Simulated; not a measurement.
A set of 12 reactions (carbene extrusion), with CCSD(T)/CBS values in kJ/mol:

```json
{"reaction": "`CCNCC` → `[CH2]` (triplet) + `CCNC`", "ΔE": "438.5"}
{"reaction": "`OC(F)B(F)F` → `[CH]F` + `OB(F)F`", "ΔE": "201.7"}
{"reaction": "`FC([SiH3])B[SiH3]` → `[SiH3]B[SiH3]` + `[CH]F`", "ΔE": "413.9"}
{"reaction": "`CCN(C)C` → `CN(C)C` + `[CH2]` (triplet)", "ΔE": "439.4"}
{"reaction": "`C=C=CCC` → `C=C=CC` + `[CH2]` (triplet)", "ΔE": "435.9"}
{"reaction": "`CC(F)C=[Se]` → `CC=[Se]` + `[CH]F`", "ΔE": "374.8"}
{"reaction": "`[CH3][Al]([F])[CH2][SiH3]` → `[F][AlH][CH2][SiH3]` + `[CH2]` (triplet)", "ΔE": "483.7"}
{"reaction": "`[BH2][AlH][CH3]` → `[BH2][AlH2]` + `[CH2]` (triplet)", "ΔE": "478.0"}
{"reaction": "`FCOC(F)(F)F` → `[CH]F` + `OC(F)(F)F`", "ΔE": "343.3"}
{"reaction": "`F/C=C\\CF` → `F/C=C/F` + `[CH2]` (triplet)", "ΔE": "459.0"}
{"reaction": "`C[O][SnH3]` → `[CH2]` (triplet) + `[OH][SnH3]`", "ΔE": "377.6"}
{"reaction": "`FC[SiH2]O[SiH3]` → `[CH]F` + `[SiH3]O[SiH3]`", "ΔE": "384.7"}
```

Gas-phase electronic energies from the program, PBE0-D4/def2-TZVP geometries. CCSD(T)/CBS is the MP2 limit (def2-TZVPP, def2-QZVPP) plus CCSD(T) − MP2 in def2-TZVPP, frozen cores. This one scheme is used for every species. Double bonds are as drawn, so ΔE can hold a change between cis and trans. Functionals use def2-TZVPP. B3LYP here is the variant with VWN-RPA as its local correlation; programs differ in this. Triplets are unrestricted, without spin–orbit coupling. def2 core potentials past Kr. For Se, Sn outer-core shells are correlated without core-valence functions, which leaves a few kJ/mol of doubt a bond. Scalar relativity is left out up to krypton. Each species was taken in one conformer, which may not be the lowest.

Task: Give the mean, mean absolute and largest difference (level minus CCSD(T)/CBS, kJ/mol) for: PBE0-D4, B3LYP-D4, ωB97X-V, ωB97M-V, PBE, r2SCAN, B3LYP, MP2/def2-TZVPP, SCS-MP2/def2-TZVPP, CCSD/def2-TZVPP, CCSD(T)/def2-TZVPP, MP2/def2-QZVPP, SCS-MP2/def2-QZVPP, CCSD/CBS(def2). (Estimate.)

Result: Computed: 
```tsv
level	mean	mean absolute	largest
PBE0-D4	8.9	12.7	30.1
B3LYP-D4	-3.9	5.8	-9.8
ωB97X-V	9.1	9.1	15.3
ωB97M-V	2.0	2.4	7.3
PBE	5.2	7.2	23.2
r2SCAN	-4.6	23.4	27.0
B3LYP	-14.3	14.3	-21.2
MP2/def2-TZVPP	9.7	10.0	26.7
SCS-MP2/def2-TZVPP	1.9	2.2	5.7
CCSD/def2-TZVPP	-17.4	17.4	-24.4
CCSD(T)/def2-TZVPP	-9.1	9.1	-12.7
MP2/def2-QZVPP	14.9	14.9	31.5
SCS-MP2/def2-QZVPP	7.7	7.7	11.5
CCSD/CBS(def2)	-8.3	8.3	-11.7
```

The largest T1 diagnostic in the set is 0.018, for `[CH]F` (customary mark 0.02).

CCSD(T)/CBS is a level of theory with its own doubt, and the functionals carry their triple-zeta basis error, so these figures describe this set and don't rank the functionals.

Wall-clock times of runs on species here (3 to 16 atoms): PBE0-D4/def2-TZVPP single point (26 runs), 0.5 to 9 s each on 2 to 4 threads; wB97X-V/def2-TZVPP single point (26 runs), 0.96 to 19 s each on 2 to 4 threads; wB97M-V/def2-TZVPP single point (26 runs), 1.6 to 28 s each on 2 to 4 threads; PBE0-D4/def2-TZVP relaxation (26 runs), 2.4 s to 5.7 min each on 2 to 4 threads, plus one NVIDIA H100 GPU for one of the runs; CCSD(T)/def2-QZVPP single point (5 runs), 5.5 s to 3.7 min each on 2 to 4 threads; PBE0-D4/def2-TZVP vibrational analysis (22 runs), 1.9 s to 5 min each on 2 to 4 threads, plus one NVIDIA H100 GPU for one of the runs. They ran on various AMD EPYC, Arm Neoverse and Intel Xeon processors (where recorded). Some hosts and some GPUs were shared with other jobs. The program was a development build.
